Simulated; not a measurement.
A set of 12 reactions (redistribution), with CCSD(T)/CBS values in kJ/mol:

```csv
reaction,ΔE
`[OH][W]([OH])([OH])([OH])([F])[Cl]` + `C[O][Sn][NH2]` → `C[O][W]([OH])([OH])([OH])([OH])[Cl]` + `[NH2][Sn][F]`,-32.5
`O[SiH](F)O[SiH2]Cl` + `CN[SiH](O)O` → `O[SiH](O)N[SiH2]Cl` + `CO[SiH](O)F`,65.8
`FCO[SiH2]BCl` + BH₃ → `[SiH3]BCl` + `BOCF`,-60.7
`CB[SiH2]C` + `F[SiH2]O[SiH](F)F` → `C[SiH2][SiH](F)F` + `CBO[SiH2]F`,-10.5
`C[SiH2]C(O)(F)F` + `OC[SiH2]O` → `O[SiH2]C(O)(F)F` + `CC[SiH2]O`,-150.7
`FC(F)(F)C1=CC(C(F)(F)F)=[O+][Zn-]([Cl])[O]1` + `[F][Ga]([Cl])[Cl]` → `[Cl][Zn][Cl]` + `FC(F)(F)C1=CC(C(F)(F)F)=[O+][Ga-]([F])([Cl])[O]1`,-46.0
`C=C[Si](O)(O)[SiH3]` + `N[SiH](Cl)Br` → `O[Si](O)([SiH3])Br` + `C=C[SiH](N)Cl`,-17.9
`[NH2][GeH2][SiH2]O` + `N[CH2][Al]([OH])[OH]` → `O[SiH2][Al]([OH])[OH]` + `N[CH2][GeH2][NH2]`,15.5
`[OH][AlH][CH]=S` + `CC[SiH2]C` → `[CH3][AlH][OH]` + `C[SiH2]CC=S`,-31.6
`BO[SiH](O)[SiH3]` + `C[SiH2]N[SiH3]` → `B[SiH2]N[SiH3]` + `CO[SiH](O)[SiH3]`,264.8
`[CH3][Cd][NH2]` + `CC(C)OB(F)S` → `C[CH](C)[Cd][NH2]` + `COB(F)S`,56.0
`C[O][Ge]([OH])([O]C)[O]C` + `CNC[TeH]` → `C[NH][Ge]([O]C)([O]C)[O]C` + `OC[TeH]`,46.8
```

Gas-phase electronic energies from the program, PBE0-D4/def2-TZVP geometries. CBS: MP2 limit from def2 TZ/QZ plus the TZ coupled-cluster correction, frozen cores. This one scheme is used for every species. DFT in def2-TZVPP. B3LYP here is the variant with VWN-RPA as its local correlation; programs differ in this. def2 core potentials past Kr. For Br, Cd, Ga, Ge, Sn, Te, W outer-core shells are correlated without core-valence functions, which leaves a few kJ/mol of doubt a bond. Scalar relativity is left out up to krypton. Each species was taken in one conformer, which may not be the lowest.

Problem. Give the mean, mean absolute and largest difference (level minus CCSD(T)/CBS, kJ/mol) for: r2SCAN-D4, PBE0-D4, B3LYP-D4, ωB97X-V, PBE, PBE0, B3LYP, HF/def2-TZVPP, MP2/def2-TZVPP, SCS-MP2/def2-TZVPP, CCSD(T)/def2-TZVPP, SCS-MP2/def2-QZVPP, HF/CBS(def2), CCSD/CBS(def2). (Best estimate.)

Solution. The program gave:
```csv
level,mean,mean absolute,largest
r2SCAN-D4,-1.0,4.5,-13.4
PBE0-D4,-2.5,5.8,-10.7
B3LYP-D4,-1.5,4.0,-7.5
ωB97X-V,-0.6,3.4,-8.3
PBE,-3.7,10.1,-20.0
PBE0,-2.3,6.3,-12.2
B3LYP,-1.3,4.8,-9.5
HF/def2-TZVPP,1.5,6.5,-14.9
MP2/def2-TZVPP,-0.6,3.5,10.2
SCS-MP2/def2-TZVPP,-0.2,2.5,-5.3
CCSD(T)/def2-TZVPP,-0.6,1.3,-2.5
SCS-MP2/def2-QZVPP,0.2,2.9,-6.4
HF/CBS(def2),1.9,6.8,-15.2
CCSD/CBS(def2),0.6,1.5,2.8
```

The largest T1 diagnostic in the set is 0.022, for `C[O][W]([OH])([OH])([OH])([OH])[Cl]` (customary mark 0.02).

CCSD(T)/CBS is a level of theory with its own doubt, and the functionals carry their triple-zeta basis error, so these figures describe this set and don't rank the functionals.

Wall-clock times of runs on species here (3 to 22 atoms): PBE0-D4/def2-TZVPP single point (48 runs), 0.45 to 15 s each on 2 to 11 threads, plus one NVIDIA H100 GPU for 9 of the runs; CCSD(T)/def2-QZVPP single point (4 runs), 4.2 to 20 s each on 2 threads, plus one NVIDIA H100 GPU for 3 of the runs; MP2/def2-QZVPP single point (42 runs), 3.7 to 38 s each on 2 to 11 threads, plus one NVIDIA H100 GPU for 9 of the runs; PBE0-D4/def2-TZVP vibrational analysis (30 runs), 3.5 s to 6.1 min each on 2 to 11 threads, plus one NVIDIA H100 GPU for 3 of the runs. They ran on various AMD EPYC, Arm Neoverse and Intel Xeon processors (where recorded). Some hosts and some GPUs were shared with other jobs. The program was a development build.
